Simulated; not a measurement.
Harmonic frequencies (cm⁻¹) at PBE0-D4/def2-TZVP from the program: 50, 93, 106, 116, 132, 146, 174, 202, 250, 399, 418, 514, 543, 671, 690, 697, 1040, 1102, 1182, 1227, 1355, 1442, 1446, 1477, 1488, 1497, 3041, 3078, 3120, 3128, 3171, 3188, 3792.

Each molecule was computed in one conformer, which needn't be the lowest.

Q: Which molecule is it?
A. `C[OH+][Al-]([CH3])([Cl])[Cl]`
B. `C[NH+](C)[GaH3-]`
C. `[CH3][InH-]([CH3])[PH3+]`
D. `C[NH+](C)[AlH3-]`

A: A.

Wall-clock times of runs on species here: PBE0-D4/def2-TZVP vibrational analysis (4 runs), 2.2 to 6.7 min each. They ran on 4 threads of various AMD EPYC and Arm Neoverse processors (where recorded). Some shared hosts; development build.
